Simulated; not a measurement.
Reactions of C₂H₆AlFO, SMILES `CO[CH2][AlH][F]`.

Isolated molecules relaxed with PBE0-D4/def2-TZVP; ΔE leaves out vibrations. CBS: MP2 limit from def2 TZ/QZ plus the TZ coupled-cluster correction, frozen cores. This one scheme is used for every species. Functionals use def2-TZVPP. B3LYP here is the variant with VWN-RPA as its local correlation; programs differ in this. No spin–orbit coupling; open shells (•) take unrestricted orbitals. For Ga, Se outer-core shells are correlated without core-valence functions, which leaves a few kJ/mol of doubt a bond. Scalar relativity is left out up to krypton. One conformer a species, not always the lowest. Close contacts that the SMILES don't draw, and that count in the energies: Ga···O 2.22 Å in `CO[CH2][AlH][GaH2]`.

| reaction | CCSD(T)/CBS(def2) (kJ/mol) |
| --- | --- |
| `CO[CH2][AlH][F]` → `C[O][AlH][F]` + `[CH2]` (triplet) | 233 |
| `CO[CH2][AlH][F]` + `CC(=O)O` → `COCOC(C)=O` + `[F][AlH2]` | 28 |
| `CO[CH2][AlH][F]` + H₂O → `CO[CH2][AlH][OH]` + H–F | 50 |
| `CO[CH2][AlH][F]` → `C[CH2][Al]([OH])[F]` | ? |
| `CO[CH2][AlH][F]` → `[F][AlH]`• + `[CH2]OC`• | ? |
| `CO[CH2][AlH][F]` + BH₃ → `[BH2][AlH][CH2]OC` + H–F | ? |
| `CO[CH2][AlH][F]` + H₂Se → `COC[SeH]` + `[F][AlH2]` | 13 |
| `CO[CH2][AlH][F]` + `[GaH3]` → `CO[CH2][AlH][GaH2]` + H–F | 134 |
| `CO[CH2][AlH][F]` + CH₄ → `CO[CH2][AlH][CH3]` + H–F | 196 |
| `CO[CH2][AlH][F]` + H₂Se → `[F][AlH][SeH]` + `COC` | -148 |

Question: Fill in the missing values. (An estimate is asked.)

Answer: The calculation gave: `CO[CH2][AlH][F]` → `C[CH2][Al]([OH])[F]`: -294.7 kJ/mol; `CO[CH2][AlH][F]` → `[F][AlH]`• + `[CH2]OC`•: +308.8 kJ/mol; `CO[CH2][AlH][F]` + BH₃ → `[BH2][AlH][CH2]OC` + H–F: +218.4 kJ/mol.

Largest T1 diagnostic: 0.016, for `[CH2]OC`•.

Wall times of runs on species here (2 to 15 atoms): PBE0-D4/def2-TZVPP single point (22 runs), 0.15 to 4.8 s each on 2 to 4 threads, plus one NVIDIA H100 GPU for 2 of the runs; PBE0-D4/def2-TZVP vibrational analysis (19 runs), 0.8 s to 3.9 min each on 2 to 4 threads, plus one NVIDIA H100 GPU for one of the runs. They ran on various AMD EPYC, Arm Neoverse and Intel Xeon processors (where recorded). Some hosts and some GPUs were shared with other jobs. The program was a development build.
